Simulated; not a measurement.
Values are calculated unless marked as measured or tabulated.
All-electron atom: the oxygen ion O3+ in [He] 2s2 2p1 (the NIST ground configuration).

Level of theory: scalar-relativistic Kohn-Sham, r2SCAN, spin-unpolarised, spherical densities, finite nucleus; meta-GGA in the generalised Kohn-Sham scheme; Fermi nuclear charge, rms radius 2.6991 fm (a radial shooting solver on a logarithmic mesh with Libxc functionals).

Energy parts (Ry):
| part | energy |
|---|---|
| total | -142.37985 |
| kinetic | 142.34367 |
| electron-nucleus | -314.70434 |
| Hartree | 43.31880 |
| exchange-correlation | -13.33799 |

Orbitals (lengths in bohr, moments of r in powers of bohr; r(max) is where P^2 peaks; r(90%) holds 90 % of the orbital's charge):
1s: occ. 2; eigenvalue (Ry) -43.54827; <1/r> 7.656; r(max) 0.1291; <r^4> 0.007408; r(90%) 0.355
2s: occ. 2; eigenvalue (Ry) -5.91686; <1/r> 1.482; r(max) 0.8083; <r^4> 2.210; r(90%) 1.52
2p: occ. 1; eigenvalue (Ry) -4.74205; <1/r> 1.392; r(max) 0.7135; <r^4> 2.206; r(90%) 1.51

The highest occupied level is 2p at -64.519 eV. The electron density at the nucleus is 327.9 e/bohr^3 (large components only). For comparison, the ionisation energy in NIST's Atomic Spectra Database is 77.414 eV (measured). In exact Kohn-Sham theory the highest level is minus the ionisation energy, but local and semilocal functionals leave it too shallow, through self-interaction and a potential that decays too fast; potentials with the right tail come closer.

Beside tabulated values, note that spin-unpolarised runs miss the spin-polarisation part of the exchange energy of open shells.

Time and hardware: the calculation behind this took 0.07 s on one thread (processor not recorded).
